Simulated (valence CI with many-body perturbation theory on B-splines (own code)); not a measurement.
# Og LXXVIII: magnetic and hyperfine properties of the levels

Computed by valence CI with perturbative core correlation (CI+MBPT): five valence electrons over a frozen Dirac-Fock core [Kr], radial functions for each j: 7 s, 7 p, 8 d, 6 f, 4 g, 1 h, with the one-electron correlation potential Σ1 (screened to all orders), the two-electron term Σ2, the three-electron term Σ3, Breit, model QED; selected single and double excitations, second order for the rest (own B-spline code, finite nucleus).

The last digits are not significant, and no measured levels were compared; by estimate large intervals hold to a few tenths of a per cent, small ones and those within an open d or f shell to about a per cent. The list stops below the first excitations out of the core. Only levels of the ground parity were solved; by the run's estimate the other parity begins above the list, which can be wrong where configurations are misplaced. The start configuration was taken from a lighter ion of the sequence.

A/g_I is the dipole constant over the nuclear g factor μ/I (μ in nuclear magnetons, uniformly magnetised nucleus), B/Q the quadrupole constant per barn. Both hold the static response of the core; the bare values leave it out. Large factors of s and p1/2 electrons are usually good to 5 to 10 %; those of open d and f shells near neutrality can be off by tens of per cent, and small factors of p3/2, d and f electrons come from cancelling terms and can be off by a factor of two or in sign, in half-filled shells by more. B is blank for J = 1/2, where it vanishes, and for nearly pure S terms. Energies count from the lowest level.

Levels are named by their leading jj configuration (3d3/2^4 stands for four electrons in 3d with j = 3/2), which in mixed levels can hold well under half, so a name can repeat and another be missing. Letters in brackets count levels of one name in rising energy.

| Level | E (cm⁻¹) | g | A/g_I (MHz) | A/g_I bare | B/Q (MHz/b) | B/Q bare |
| --- | --- | --- | --- | --- | --- | --- |
| (4d3/2^4 4d5/2) J=5/2 | 0 | 1.204 | 58500 | 64400 | 145000 | 137000 |
| (4d3/2^3 4d5/2^2) J=5/2 [a] | 1560000 | 1.301 | 26700 | 33300 | 38200 | 35000 |
| (4d3/2^3 4d5/2^2) J=7/2 [a] | 1625300 | 1.166 | 65900 | 71000 | 176000 | 169000 |
| (4d3/2^3 4d5/2^2) J=11/2 | 1636400 | 1.080 | 94100 | 98700 | -46200 | -47700 |
| (4d3/2^3 4d5/2^2) J=3/2 [a] | 1638500 | 1.088 | 95600 | 101000 | 133000 | 128000 |
| (4d3/2^3 4d5/2^2) J=9/2 | 1670800 | 1.120 | 81500 | 86400 | 168000 | 161000 |
| (4d3/2^3 4d5/2^2) J=5/2 [b] | 1696700 | 1.111 | 84500 | 89400 | -18500 | -17200 |
| (4d3/2^3 4d5/2^2) J=7/2 [b] | 1719100 | 1.045 | 106000 | 110000 | -201000 | -193000 |
| (4d3/2^3 4d5/2^2) J=1/2 | 1731700 | 1.651 | -71900 | -61200 |  |  |
| (4d3/2^3 4d5/2^2) J=3/2 [b] | 1840800 | 0.813 | 175000 | 177000 | -197000 | -189000 |

Run time: the calculation behind this took 1.9 min on one thread of Intel Xeon Platinum 8375C (Ice Lake). The host was shared, so the time is rough.
